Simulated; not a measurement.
Problem. These are the eigenvalues of the occupied orbitals of an atom or ion with whole-number occupations (eV). All-electron calculation, Dirac Kohn-Sham, Wu-Cohen GGA, spin-unpolarised, spherical densities, point nucleus. Program: a radial shooting solver on a logarithmic mesh with Libxc functionals.

| orbital | eigenvalue |
|---|---|
| 1s1/2 | -174480.3 |
| 2s1/2 | -34825.48 |
| 2p1/2 | -33700.56 |
| 2p3/2 | -24833.15 |
| 3s1/2 | -9220.300 |
| 3p1/2 | -8719.571 |
| 3p3/2 | -6592.458 |
| 3d3/2 | -5872.733 |
| 3d5/2 | -5494.619 |
| 4s1/2 | -2569.858 |
| 4p1/2 | -2336.382 |
| 4p3/2 | -1739.426 |
| 4d3/2 | -1393.503 |
| 4d5/2 | -1293.949 |
| 4f5/2 | -838.8772 |
| 4f7/2 | -810.0580 |
| 5s1/2 | -634.7074 |
| 5p1/2 | -534.5251 |
| 5p3/2 | -368.9194 |
| 5d3/2 | -228.0031 |
| 5d5/2 | -204.2339 |
| 6s1/2 | -101.9052 |
| 6p1/2 | -68.6928 |
| 5f5/2 | -41.8654 |
| 6p3/2 | -38.3979 |
| 5f7/2 | -37.3845 |
| 6d3/2 | -4.7887 |
| 6d5/2 | -3.0741 |

Which element is it, and in what charge state? The configuration may be excited. Open shells, if any, fill j = l - 1/2 first.

Solution. Z = 108, hassium, charge 0: Hs in [Rn] 5f14 6d8. The list shows which subshells hold electrons but not how many an open one holds; the 1s level, -6412 hartree, gives Z - s = 113.2 by -(Z - s)^2/2, which with screening and relativity narrows Z to a few neighbours, and the depths of the outer levels then fix element, charge and occupations together.

Time and hardware: the calculation behind this took 0.25 s (wall time) on one thread of AMD EPYC 7R43. The host was shared with other jobs.
